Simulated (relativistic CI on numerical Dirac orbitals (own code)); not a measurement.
# Calculated levels, Rn III

Method of calculation: Dirac-Coulomb-Breit CI, orbitals from a KLI potential per configuration, model QED (radiative potential, 1s self-energy scaled to tabulated hydrogen-like ionisation energies), valence Slater integrals scaled by 0.85, P86 correlation estimate, and configurations built on the next ion tied to the tabulated ionisation energy (semi-empirical) (own radial code, finite nucleus).

Configurations in the expansion (outside the closed core [Xe] 4f14 5d10): 6s²6p⁴, 6s²6p³6d, 6s²6p³7s, 6s²6p³7p, 6s²6p³7d, 6s²6p³8s, 6s²6p³6f, 6s²6p³7f, 6s6p⁵, 6s²6p²6d², 6p⁶, 6s²6p²5f², 6s6p⁴6d, 6s²6p³5f, 6s²6p³8p, 6s²6p²6f², 6s²6p³5g, 6s²6p³8d, 6s6p⁴6f, 6s²6p³8f, 6s²6p²5f6d, 6p⁴6d², 6s²6p²6d6f, 6s²6p²7s². Levels of other configurations are missing.

The lowest level is 6s²6p⁴ ³P2, with 75 % of that term; Hund's rules for 6s²6p⁴ give ³P with J = 2, in agreement.

| No. | Configuration | Term | J | E (eV) | % | Landé g | jj configuration (%) |
| --- | --- | --- | --- | --- | --- | --- | --- |
| 1 | 6s²6p⁴ | ³P | 2 | 0.0000 | 75 | 1.381 | 6p3/2^2 (97) |
| 2 | 6s²6p⁴ | ¹S | 0 | 1.3056 | 50 |  | 6p3/2^2 (95) |
| 3 | 6s²6p⁴ | ³P | 1 | 3.9395 | 98 | 1.502 | 6p1/2 6p3/2^3 (98) |
| 4 | 6s²6p⁴ | ¹D | 2 | 4.6926 | 74 | 1.120 | 6p1/2 6p3/2^3 (96) |
| 5 | 6s²6p⁴ | ³P | 0 | 9.4065 | 49 |  | 6p3/2^4 (94) |
| 6 | 6p³(2P°)6d | ³D° | 2 | 13.7338 | 24 | 1.198 | 6p3/2 6d3/2 (79) |
| 7 | 6p³(4S°)7s | ⁵S° | 2 | 13.8045 | 36 | 1.522 | 6p3/2 7s (75) |
| 8 | 6p³(4S°)6d | ⁵D° | 1 | 13.8693 | 26 | 1.175 | 6p3/2 6d3/2 (61) |
| 9 | 6p³(4S°)6d | ⁵D° | 3 | 13.9373 | 39 | 1.273 | 6p3/2 6d3/2 (68) |
| 10 | 6p³(4S°)6d | ⁵D° | 0 | 14.0368 | 50 |  | 6p3/2 6d3/2 (90) |
| 11 | 6p³(4S°)7s | ³S° | 1 | 14.1220 | 23 | 1.391 | 6p3/2 7s (55) |
| 12 | 6p³(4S°)6d | ⁵D° | 4 | 14.1318 | 47 | 1.331 | 6p3/2 6d5/2 (92) |
| 13 | 6p³(2P°)6d | ³P° | 2 | 14.2217 | 28 | 1.342 | 6p3/2 6d5/2 (78) |
| 14 | 6p³(4S°)6d | ³D° | 3 | 15.5736 | 28 | 1.111 | 6p3/2 6d5/2 (60) |
| 15 | 6p³(4S°)6d | ³D° | 1 | 15.7445 | 43 | 1.008 | 6p3/2 6d5/2 (68) |
| 16 | 6s6p⁵‡ | ³P° | 2 | 16.5594 | 44 | 1.463 | 6s 6p3/2^3 (44) |
| 17 | 6p³(4S°)7p | ⁵P | 1 | 16.8857 | 31 | 1.593 | 6p3/2 7p1/2 (93) |
| 18 | 6p³(4S°)7p | ⁵P | 2 | 16.9468 | 28 | 1.355 | 6p3/2 7p1/2 (92) |
| 19 | 6p³(4S°)6d | ³D° | 1 | 17.0964 | 28 | 1.087 | 6p1/2 6p3/2^2 6d3/2 (71) |
| 20 | 6p³(2D°)6d | ¹S° | 0 | 17.5035 | 43 |  | 6p1/2 6p3/2^2 6d3/2 (83) |
| 21 | 6p³(4S°)7s | ⁵S° | 2 | 17.5401 | 38 | 1.456 | 6p1/2 6p3/2^2 7s (82) |
| 22 | 6p³(2D°)6d | ³F° | 3 | 17.6247 | 43 | 1.277 | 6p1/2 6p3/2^2 6d5/2 (81) |
| 23 | 6p³(2D°)6d | ³F° | 2 | 17.6321 | 41 | 1.047 | 6p1/2 6p3/2^2 6d3/2 (81) |
| 24 | 6p³(4S°)7p | ⁵P | 3 | 17.7150 | 44 | 1.427 | 6p3/2 7p3/2 (94) |
| 25 | 6p³(4S°)7p | ³P | 1 | 17.7707 | 40 | 1.560 | 6p3/2 7p3/2 (93) |
| 26 | 6p³(2D°)7s | ³D° | 1 | 17.7817 | 38 | 1.196 | 6p1/2 6p3/2^2 7s (67) |
| 27 | 6p³(4S°)6d | ⁵D° | 4 | 17.8103 | 40 | 1.238 | 6p1/2 6p3/2^2 6d5/2 (91) |
| 28 | 6p³(2D°)6d | ³D° | 3 | 17.9589 | 52 | 1.118 | 6p1/2 6p3/2^2 6d3/2 (75) |
| 29 | 6p³(2D°)6d | ³D° | 1 | 18.0199 | 55 | 0.891 | 6p1/2 6p3/2^2 6d3/2 (46) |
| 30 | 6p³(4S°)7p | ³P | 2 | 18.0207 | 44 | 1.348 | 6p3/2 7p3/2 (92) |
| 31 | 6p³(2D°)6d | ¹P° | 1 | 18.2800 | 29 | 1.145 | 6p1/2 6p3/2^2 6d5/2 (68) |
| 32 | 6p³(2D°)6d | ³P° | 0 | 18.3609 | 45 |  | 6p1/2 6p3/2^2 6d5/2 (71) |
| 33 | 6p³(4S°)7p | ³P | 0 | 18.3835 | 77 |  | 6p3/2 7p3/2 (91) |
| 34 | 6p³(2D°)6d | ³F° | 4 | 18.4392 | 90 | 1.232 | 6p1/2 6p3/2^2 6d5/2 (67) |
| 35 | 6p³(2D°)7s | ¹D° | 2 | 18.4729 | 40 | 1.040 | 6p1/2 6p3/2^2 7s (62) |
| 36 | 6p³(2D°)7s | ³D° | 3 | 18.4920 | 93 | 1.331 | 6p1/2 6p3/2^2 7s (93) |
| 37 | 6p³(2D°)6d | ³G° | 5 | 18.7319 | 99 | 1.200 | 6p1/2 6p3/2^2 6d5/2 (99) |
| 38 | 6p³(2D°)6d | ¹G° | 4 | 18.7628 | 61 | 1.032 | 6p1/2 6p3/2^2 6d3/2 (67) |
| 39 | 6p³(4S°)5f | ³F | 3 | 19.2462 | 32 | 0.996 | 6p3/2 5f5/2 (92) |
| 40 | 6p³(2D°)6d | ³D° | 3 | 19.2559 | 55 | 1.216 | 6p1/2 6p3/2^2 6d3/2 (68) |
| 41 | 6p³(4S°)5f | ⁵F | 4 | 19.3332 | 40 | 1.211 | 6p3/2 5f7/2 (49) |
| 42 | 6p³(4S°)5f | ⁵F | 5 | 19.5320 | 47 | 1.265 | 6p3/2 5f7/2 (90) |
| 43 | 6p³(2D°)7s | ¹D° | 2 | 19.5472 | 21 | 1.043 | 6p1/2 6p3/2^2 7s (33) |
| 44 | 6p³(2D°)6d | ³S° | 1 | 19.5856 | 49 | 1.599 | 6p1/2 6p3/2^2 6d5/2 (41) |
| 45 | 6p³(4S°)5f | ⁵F | 2 | 19.5921 | 45 | 0.976 | 6p3/2 5f5/2 (86) |

Energies count from the lowest computed level; ° marks odd parity. Percentages are summed over parent terms; the parents shown are those of the largest component, closed shells are left out there. Filled j subshells are mostly left out of the jj labels. ‡ marks configurations that were not tied to measured data.

The mean weight of the leading LS term, summed over parents, in these 45 levels is 47 %, and that of the leading jj configuration (from the same eigenvectors) 77 %, so jj coupling describes them better and the LS labels are nominal.

Configurations that consist of the next ion and one excited electron were tied to the tabulated ionisation energy; Rydberg ones are usually within 1,000 to 3,000 cm⁻¹ and the lowest ones within about 6,000 (9,000 in d shells), while levels on excited terms of the next ion carry the error of that term, and the other configurations can be misplaced by 10,000 cm⁻¹ or more. Rates follow the energies as ν³ (E1, M1) or ν⁵ (E2), so rates, branching and lifetimes can be off by large factors. The fine structure of a lone outer electron comes out too small, for d and f at times inverted, and misplaced configurations move strength between like terms.

LS names give the leading component of a level, which can be under half, so a name can repeat, a term be missing and a line seem to break the LS rules.

The run behind this took 7 s on one thread (processor not recorded).
